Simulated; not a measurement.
# Molecular dynamics of Si16H5Cl4

Input:

```yaml
crystal:
  lattice:
    - [7.67918, 0.0, 0.0]
    - [3.83959, 6.650365, 0.0]
    - [0.0, 0.0, 20.578765]
  atoms:
    - { symbol: H, position: [0.1666667, 0.1666667, 0.0485938] }
    - { symbol: H, position: [0.6666667, 0.1666667, 0.0485938] }
    - { symbol: H, position: [0.1666667, 0.6666667, 0.0485938] }
    - { symbol: H, position: [0.6666667, 0.6666667, 0.0485938] }
    - { symbol: Si, position: [0.1666667, 0.1666667, 0.1214845] }
    - { symbol: Si, position: [0.6666667, 0.1666667, 0.1214845] }
    - { symbol: Si, position: [0.1666667, 0.6666667, 0.1214845] }
    - { symbol: Si, position: [0.6666667, 0.6666667, 0.1214845] }
    - { symbol: Si, position: [-0.1666667, 0.3333333, 0.15957] }
    - { symbol: Si, position: [0.3333333, 0.3333333, 0.15957] }
    - { symbol: Si, position: [-0.1666667, 0.8333333, 0.15957] }
    - { symbol: Si, position: [0.3333333, 0.8333333, 0.15957] }
    - { symbol: Si, position: [-0.1666667, 0.3333333, 0.2738265] }
    - { symbol: Si, position: [0.3333333, 0.3333333, 0.2738265] }
    - { symbol: Si, position: [-0.1666667, 0.8333333, 0.2738265] }
    - { symbol: Si, position: [0.3333333, 0.8333333, 0.2738265] }
    - { symbol: Si, position: [0.0, 0.0, 0.3119121] }
    - { symbol: Si, position: [0.5, 0.0, 0.3119121] }
    - { symbol: Si, position: [0.0, 0.5, 0.3119121] }
    - { symbol: Si, position: [0.5, 0.5, 0.3119121] }
    - { symbol: Cl, position: [0.5, 0.0, 0.4168746] }
    - { symbol: Cl, position: [0.0, 0.5, 0.4168746] }
    - { symbol: Cl, position: [0.5, 0.5, 0.4168746] }
    - { symbol: Cl, position: [-0.0021551, 0.5184115, 0.6600616], spin: 1.0 }
    - { symbol: H, position: [-0.1412101, 0.6875234, 0.6819288] }
magnetization:
  spin_polarized: true
basis:
  ecutwfc: 420.0
kpoints:
  mp_grid: { grid: [2, 2, 1] }
hamiltonian:
  xc: pbe
  dispersion: d3bj
  pseudopotentials: { kind: paw, paw: { folder: soft_1 } }
scf:
  occupations: { method: fermi_dirac, width: 0.02 }
  lower_state_search: "off"
  max_iter: 64
md:
  timestep: 5.0
  n_steps: 80
  ensemble: nve
  initial_velocities: zero
  seed: 513731
  initial_site_velocities:
    - { site: 23, velocity: [0.0, 0.0, -0.028177] }
    - { site: 24, velocity: [0.0, 0.0, -0.028177] }
  constraints: [{ sites: [0, 1, 2, 3, 4, 5, 6, 7] }]
```

Command:

```bash
$ dft run input.yaml --threads 2 --pin off --max-ram 5120MiB --backend cpu --events-out ev --progress --plain --runs-dir out
```

It starts from an unrelaxed structure (largest force component 1.18 eV/Å).

Output, in part (warnings, step lines):

```
WARN: the starting moments were not kept: the SCF closed with an absolute magnetisation of 1.8e-5 μB, where they sum to 1 μB in size (1 site). That is at most 0.1 of that sum. Measured as dr2_m measures the in/out step, that magnetisation stands 2.6e-11 eV from none, at or under the dr2_threshold …
WARN: dispersion: an atom stands within reach of a switch of its C6 between two reference coordination numbers of its element: through that C6 alone, e_disp changes by 0.025 eV or more while the distances to its neighbours run over a stretch of 0.05 Å that contains this geometry (sites counted from …
md step     0: t =     0.00 fs  T =   682.6 K  F+E_penalty+E_count = -14577.00556871 eV  E_kin = 1.499999 eV  conserved = -14575.50556942 eV  (24 SCF iters)
[... lines left out ...]
Error: did not converge after 64 iterations: dr2 = 8.79e-4 (threshold 1.00e-7), under the density mixer `msr1`, which `scf.mixing.algorithm: auto` chose by the deck's other keys (type `scf.mixing.algorithm: msr1` to keep it); raise `scf.max_iter`, which need not help a stalled SCF, or adjust the …
```

The steps, from the saved trajectory:

| time (fs) | T (K) | potential energy less start (eV) | conserved less start (meV/atom) |
| --- | --- | --- | --- |
| 0.0 | 683 | 0.000 | 0.00 |
| 5.0 | 696 | -0.023 | 0.25 |
| 10.0 | 805 | 0.042 | 12.43 |
| 15.0 | 782 | 2.063 | 91.20 |
| 20.0 | 1381 | 0.719 | 90.14 |
| 25.0 | 32918930 | 250.383 | 2903423.94 |
| 30.0 | 133072791 | 4.209 | 11696780.74 |
| 35.0 | 133318920 | 20.205 | 11719054.53 |
| 40.0 | 133187742 | 34.696 | 11708104.06 |
| 45.0 | 133241386 | 20.476 | 11712250.39 |
| 50.0 | 132994742 | 17.143 | 11690437.89 |
| 55.0 | 132772951 | 15.768 | 11670888.15 |

The calculation stopped without meeting its thresholds. The conserved energy changed by up to 1.2e+07 meV per atom, so the integration failed: the time step of 5 fs is too long for the fastest motions that this run met, and the later frames carry no physical meaning.

Mean squared displacements from the first frame to the last: H 979406.18 Å², Si 0.47 Å², Cl 971.56 Å².

Last frame:

```xyz
25
Lattice="7.6792 0.0000 0.0000 3.8396 6.6504 0.0000 0.0000 0.0000 20.5788" Properties=species:S:1:pos:R:3
H 1.920 1.108 1.000
H 5.759 1.108 1.000
H 3.840 4.434 1.000
H 7.679 4.434 1.000
Si 1.920 1.108 2.500
Si 5.759 1.108 2.500
Si 3.840 4.434 2.500
Si 7.679 4.434 2.500
Si 0.010 2.248 3.288
Si 2.660 2.800 1.395
Si 1.984 5.519 3.357
Si 5.764 5.524 3.289
Si 0.410 2.032 5.499
Si 3.628 2.275 6.348
Si 1.927 5.586 5.624
Si 5.732 5.608 5.554
Si -0.001 0.012 6.375
Si 3.836 -0.022 6.394
Si 1.853 3.195 6.375
Si 5.977 2.309 5.886
Cl 3.859 -0.010 8.475
Cl 1.917 3.306 8.481
Cl 5.871 3.101 8.691
Cl 23.531 -52.588 -3.194
H -731.668 2010.291 594.126
```

Time of the run: 13 min on 2 threads of Arm Neoverse V1 (shared host), peak memory 1.7 GiB.
